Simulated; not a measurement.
Species: Mn4+. Configuration: [Ar] 3d3. All-electron calculation, scalar-relativistic Kohn-Sham, MS2 meta-GGA, spin-unpolarised, spherical densities, finite nucleus; meta-GGA in the generalised Kohn-Sham scheme; Fermi nuclear charge, rms radius 3.7057 fm. Program: a radial shooting solver on a logarithmic mesh with Libxc functionals.

Unscreened Slater integrals over Kohn-Sham orbitals (cm^-1).

F0(3d,3d): 206810
F2(3d,3d): 98774
F4(3d,3d): 62094
F0(3d,3p): 215890
F2(3d,3p): 104550
G1(3d,3p): 128830
G3(3d,3p): 79134
F0(3d,3s): 220430
G2(3d,3s): 99087
F0(3d,2p): 282030
F2(3d,2p): 55374
G1(3d,2p): 40967
G3(3d,2p): 23244
F0(3p,3p): 227410
F2(3p,3p): 114990
F0(3p,3s): 232250
G1(3p,3s): 154950
F0(3p,2p): 307320
F2(3p,2p): 61457
G0(3p,2p): 23937
G2(3p,2p): 25034
F0(3s,3s): 237550
F0(3s,2p): 314670
G1(3s,2p): 25827
F0(2p,2p): 811820
F2(2p,2p): 382200

Derived for the open shells (J is the average intra-shell exchange parameter used in DFT+U). 3d: Racah B = F2/49 - 5 F4/441 = 1312 cm^-1, C = 35 F4/441 = 4928 cm^-1, C/B = 3.76, F4/F2 = 0.629, J = (F2 + F4)/14 = 11490 cm^-1.

Time and hardware: the run behind this needed 0.05 s on one thread of Arm Neoverse V2. The host was shared with other jobs, which can slow a run.
